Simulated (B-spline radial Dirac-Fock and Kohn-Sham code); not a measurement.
Auger decay of the 4s hole in Lr⁺

System: lawrencium as Lr⁺, [Rn] 5f14 7s2.

Input of the calculation (task.json; shells as n, l, electrons):

```json
{"items": [{
  "Z": 103,
  "q": 1,
  "cfg": [[1, 0, 2], [2, 0, 2], [2, 1, 6], [3, 0, 2], [3, 1, 6], [3, 2, 10], [4, 0, 2], [4, 1, 6], [4, 2, 10], [4, 3, 14], [5, 0, 2], [5, 1, 6], [5, 2, 10], [5, 3, 14], [6, 0, 2], [6, 1, 6], [7, 0, 2]],
  "A": 266,
  "rrms": 5.9465,
  "do": ["binding", "quiet", "decay"],
  "holes": ["K", "L1", "L2", "L3", "M1", "M2", "M3", "M4", "M5", "N1", "N2", "N3", "N4", "N5", "N6", "N7"]
}]}
```

Command: `python xray_run.py task.json out`

Calculated with a B-spline atomic structure program, using one-electron (LDA, Dirac) transition rates at Dirac-Fock energies. Kinetic energies are configuration averages from the vacuum level; the two-hole energies are estimated from single-hole states.

| transition | kinetic energy (eV) | width (meV) | share (%) |
| --- | --- | --- | --- |
| N1-N2O5 | 14.89 | 2060 | 13.4 |
| N1-N3O1 | 99.84 | 739 | 4.8 |
| N1-N2P1 | 108.0 | 208 | 1.4 |
| N1-N2P2 | 139.4 | 177 | 1.1 |
| N1-N2P3 | 160.1 | 208 | 1.4 |
| N1-N2O6 | 168.4 | 1250 | 8.1 |
| N1-N2O7 | 171.2 | 1360 | 8.8 |
| N1-N3O2 | 190.5 | 950 | 6.2 |
| N1-N3O3 | 310.0 | 635 | 4.1 |
| N1-N4O1 | 430.5 | 349 | 2.3 |
| N1-N3O4 | 443.8 | 505 | 3.3 |
| N1-N3O5 | 461.8 | 621 | 4.0 |
| N1-N5O1 | 508.5 | 478 | 3.1 |
| N1-N3P1 | 554.7 | 141 | 0.9 |
| N1-N3P2 | 585.8 | 150 | 1.0 |
| N1-N5O2 | 599.4 | 180 | 1.2 |
| N1-N3O7 | 617.9 | 179 | 1.2 |
| N1-N6N6 | 770.1 | 184 | 1.2 |
| N1-N6N7 | 790.3 | 336 | 2.2 |
| N1-N7N7 | 813.2 | 300 | 1.9 |
| N1-N6O1 | 945.3 | 418 | 2.7 |
| N1-N7O1 | 966.7 | 537 | 3.5 |
| N1-N6O3 | 1155.2 | 323 | 2.1 |
| N1-N7O3 | 1176.7 | 311 | 2.0 |

Coster-Kronig rates are the weakest part of this model and often come out 1.5 to 2.5 times too large. The listed channels hold 82 % of the non-radiative rate. Summed by principal shells, of 15.4 eV in all: NNO 78.9 %, NNP 8.7 %, NNN 7.4 %, NOO 3.7 %, NOP 0.6 %, NNQ 0.5 %.
